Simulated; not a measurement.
Numerical settings for neutral radon, [Rn]. All-electron calculation, Dirac Kohn-Sham, PBE, spin-unpolarised, spherical densities, point nucleus. Program: a radial shooting solver on a logarithmic mesh with Libxc functionals. The defaults (mesh step 0.008 in ln r, mesh end at 40 bohr or more with all orbitals vanishing there, Anderson mixing 0.5 over 9 steps, residual threshold near 1e-9 with the energy settled to 1e-9 hartree or 1e-11 of itself, here a cap of 69 iterations) give E = -23621.344 hartree and 6p3/2 at -6.788 eV in 14 iterations. Run on one thread of a shared host, so times are rough (Arm Neoverse V2): 0.18 s of CPU time, 0.18 s wall, 14 iterations on 2728 mesh points. Changes against that run (0 stands for a change within the tolerance of the run):

setting                    iterations         converged  E (mhartree)  e(6p3/2) (meV)  CPU (s)
mesh step in ln r 0.12              4                no      diverged               -     0.01
mesh step in ln r 0.003            14               yes             0               0     0.45
mesh step in ln r 0.03             14               yes        +0.019               0     0.06
mesh end (bohr) 12                 14               yes      +0.00554          +0.576     0.17
mesh end (bohr) 2                  13  level above zero     +2.43e+04       +1.21e+05     0.13
residual threshold 1e-05           10               yes             0          -0.148     0.14
residual threshold 0.1              9               yes             0           +0.97     0.14
mixing 0.05                        20               yes             0               0     0.24
linear mixing, mixing 0.8          69                no             0               0      0.7
linear mixing, mixing 0.2          69                no             0               0     0.62
mixing history 2                   20               yes             0               0     0.21
iteration cap 2                     2                no          +945       -5.28e+03     0.04

Settled on a wrong energy, with an occupied level pushed above zero by the early mesh end: mesh end (bohr) 2 (+24.3 hartree). Apart from these: no run marked as converged misses the energy by more than 1 mhartree. A mesh that ends early acts as a hard wall.
